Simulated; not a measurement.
Lr IV, 100 electrons, occupied as [Hg] 5f14 6p5.75 7p0.25 (fractional occupations, a model configuration). Method: Dirac Kohn-Sham, BLYP, spin-unpolarised, spherical densities, finite nucleus; open shells are shared between the two j in proportion to 2j + 1; Fermi nuclear charge, rms radius 5.95 fm (estimated from 0.836 A^(1/3) + 0.57 fm); computed with a radial shooting solver on a logarithmic mesh with Libxc functionals.

Spin-orbit splittings of the eigenvalues, e(l+1/2) - e(l-1/2), with zeta = 2 splitting/(2l+1) and mean radii in bohr:

| shell | occ. | splitting (eV) | zeta (eV) | <r> j=l-1/2 | <r> j=l+1/2 |
|---|---|---|---|---|---|
| 2p | 6 | 6832 | 4554 | 0.03732 | 0.04918 |
| 3p | 6 | 1620 | 1080 | 0.1149 | 0.1361 |
| 3d | 10 | 303.6 | 121.4 | 0.1165 | 0.1225 |
| 4p | 6 | 445.5 | 297.0 | 0.2620 | 0.3018 |
| 4d | 10 | 77.62 | 31.05 | 0.2947 | 0.3059 |
| 4f | 14 | 21.94 | 6.268 | 0.2873 | 0.2926 |
| 5p | 6 | 118.5 | 78.97 | 0.5499 | 0.6329 |
| 5d | 10 | 17.33 | 6.932 | 0.6868 | 0.7147 |
| 5f | 14 | 2.680 | 0.7656 | 0.9669 | 0.9985 |
| 6p | 5.75 | 18.87 | 12.58 | 1.293 | 1.556 |
| 7p | 0.25 | 2.911 | 1.941 | 3.245 | 3.716 |

The calculation behind this took 0.24 s of wall time on one thread (processor not recorded).
